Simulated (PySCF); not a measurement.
Ga2(mu-NH2)2(Me)4 (C4H16Ga2N2), SMILES [CH3][Ga]([CH3])[NH2].[CH3][Ga]([CH3])[NH2] (of the two monomers; the molecule is their bridged dimer), neutral, multiplicity 1. Atoms are numbered in the order given.

```xyz
24

Ga     0.0000     0.0000     1.4886
Ga     0.0000     0.0000    -1.4886
N      1.3960     0.0000     0.0000
H      2.0070    -0.8181     0.0000
H      2.0070     0.8181     0.0000
C      0.0000     1.7843     2.3631
H     -0.8884     1.9204     3.0014
H      0.0000     2.5908     1.6107
H      0.8884     1.9204     3.0014
C      0.0000    -1.7843     2.3631
H     -0.8884    -1.9204     3.0014
H      0.8884    -1.9204     3.0014
H      0.0000    -2.5908     1.6107
N     -1.3960     0.0000     0.0000
H     -2.0070    -0.8181     0.0000
H     -2.0070     0.8181     0.0000
C      0.0000     1.7843    -2.3631
H     -0.8884     1.9204    -3.0014
H      0.8884     1.9204    -3.0014
H      0.0000     2.5908    -1.6107
C      0.0000    -1.7843    -2.3631
H     -0.8884    -1.9204    -3.0014
H      0.0000    -2.5908    -1.6107
H      0.8884    -1.9204    -3.0014
```

Coordinates come from a B3LYP-D3(BJ)/def2-SVP optimisation. The isomer is the one that the SMILES or the coordinates give; other isomers of the formula were not compared. Other conformers were not sampled.

All values below come from M06-2X/def2-SVP in PySCF.

Isolated molecule, no solvent.

### Question
Estimate the frontier levels, gap, dipole moment and polarisability. (An estimate is asked for; the answer gives what the named calculation found.)

### Answer

- highest occupied level: -8.41 eV
- lowest empty level: 1.43 eV
- orbital gap: 9.84 eV
- dipole moment: 0.00 D
- quadrupole, principal values (traceless, Buckingham form, about the centre of nuclear charge): -9.75, -5.67, 15.41 D·Å
- mean static polarisability: 105.1 bohr³ (15.57 Å³)
- polarisability, principal values: 89.1, 110.6, 115.4 bohr³
